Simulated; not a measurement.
Input:

Input:
```yaml
crystal:
  periodic: [false, false, false]
  atoms:
    - {symbol: O, position_ang: [-0.97212285, -0.60096692, -0.89102347]}
    - {symbol: S, position_ang: [-0.28491959, -0.07238097, 0.31048704]}
    - {symbol: O, position_ang: [-0.04351813, 1.39597307, 0.20681504]}
    - {symbol: O, position_ang: [1.36688138, -0.65625544, 0.11691911]}
    - {symbol: H, position_ang: [1.74879025, 0.04809000, -0.42947801]}
basis:
  gaussian:
    orbitals: 6-31G*
total_charge: -1
magnetization: {spin_polarized: false}
correlation: {method: ccsd_t, electrons: outside_noble_gas}
```

Problem. Which total energy does the run end on?

Solution. -623.35342 Eh (CCSD(T)/6-31G*).

It need not be the lowest isomer of its formula. Whether it binds its extra electron was not tested at this geometry.
